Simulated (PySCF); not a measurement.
An unknown is described by computed data only.

Formula: C5H9NO3.

* Triplet: lowest triplet excitation (Tamm–Dancoff): 5.12 eV [TDA PBE0/def2-SVPD]
* 13C NMR: chemical shifts (computed TMS as zero) by class: 167.9 (1 C), 166.5 (1 C), 65.0 (1 C), 36.0 (1 C), 35.3 (1 C) ppm [GIAO PBE0/pcSseg-1]
* NMR, other nuclei: isotropic shieldings of nuclei other than C and H, by class: 156 (1 N), -107 (1 O), -72 (1 O), 134 (1 O) ppm [GIAO PBE0/pcSseg-1]
* Polarisability: 78.6 au [PBE0/def2-SVPD]
* UV, strongest line: among the 6 lowest singlet transitions: S6 at 6.95 eV (178 nm, f = 0.094) [TDDFT PBE0/def2-SVPD]
* Rotational structure: rotational constants A, B, C: 3.138, 1.038, 0.955 GHz [GFN2-xTB]
* 1H NMR: chemical shifts (computed TMS as zero) by class: 8.23 (1 H), 4.73 (2 H), 3.17 (3 H), 2.95 (3 H) ppm [GIAO PBE0/pcSseg-1]

The electronic properties come from PySCF, for the isolated species, density fitting. Levels stand in brackets. Isolated species at its GFN2-xTB geometry (one conformer only). NMR classes are plain means over equivalent atoms (diastereotopic ones count apart unless rotation or inversion swaps them), as if these changed places fast.

Q: What is the compound? Reason from the data.

A: Numbering: `[CH3:1][N:2]([CH3:3])[C:4](=[O:5])[CH2:6][O:7][CH:8]=[O:9]`. Its formula, C5H9NO3, gives 2 degrees of unsaturation: 0 rings and 2 π bonds in the structure found. 5 carbons fall into 5 classes; from least to most shielded: amide carbonyl carbon [C4] (167.9 ppm), ester carbonyl carbon [C8] (166.5 ppm), sp3 carbon bound to oxygen [C6] (65.0 ppm), N-methyl carbon [C1] (36.0 ppm), N-methyl carbon [C3] (35.3 ppm). Hydrogen classes from least to most shielded: 1 H on an ester carbonyl carbon, C8 (8.23 ppm), 2 H on an sp3 carbon bound to oxygen, C6 (4.73 ppm, a mean of values up to 0.9 ppm apart in this geometry), 3 H on an N-methyl carbon, C1 (3.17 ppm, a mean of values up to 2.5 ppm apart in this geometry), 3 H on an N-methyl carbon, C3 (2.95 ppm). The other shieldings belong to: 156 ppm, amide nitrogen [N2]; -107 ppm, ester carbonyl oxygen [O9]; -72 ppm, amide oxygen [O5]; 134 ppm, ester single-bonded oxygen [O7]. The optimised geometry has point group C1 and is an asymmetric top. Structure: `CN(C)C(=O)COC=O`. Computed isomers that give other values at the same levels: `NC(=O)C1OCCCO1` (13C chemical shifts (computed TMS as zero) by class: 170.6 (1 C), 98.1 (1 C), 65.0 (2 C), 29.8 (1 C) ppm). The assignments are read from this structure; whether some other isomer fits the data as well wasn't checked.

The values belong to the conformer `[CH3:1][N:2]([CH3:3])[C:4](=[O:5])[CH2:6][O:7][CH:8]=[O:9]`: C1–N2–C4–O5 -4°, N2–C4–C6–O7 -173°, C4–C6–O7–C8 71°, C6–O7–C8–O9 8°.

Wall times with 18 atoms in the input: PBE0/pcSseg-1 NMR shielding (2 runs), 37 to 45 s each; TDDFT PBE0/def2-SVPD, 79 s. They ran on one thread of Intel Xeon Platinum 8488C. This isn't a like-for-like benchmark. The hosts were shared, so the times are rough.
